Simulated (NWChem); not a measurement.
```json
[
 {"": "A", "SMILES": "C[SiH2]/C=C\\F", "formula": "C3H7FSi", "geometry optimised at": "PBE0/def2-SVP"},
 {"": "B", "SMILES": "[Si](F)(I)(F)F", "formula": "SiIF3", "geometry optimised at": "PBE0/def2-SVP"},
 {"": "C", "SMILES": "BOC(C)=O", "formula": "C2H5BO2", "geometry optimised at": "B3LYP/6-31G* (spherical d)"},
 {"": "D", "SMILES": "F[SiH2]C(F)=C", "formula": "C2H4F2Si", "geometry optimised at": "PBE-D3(BJ)/def2-SVP"}
]
```

Problem. Rank by dipole moment, lowest first, as NWChem gives it at PBE/def2-SVP; def2 core potentials past Kr. Flexible species stand in one conformer each, which need not be the lowest.

Solution. D (0.18 D), B (1.12 D), A (1.65 D), C (2.21 D)
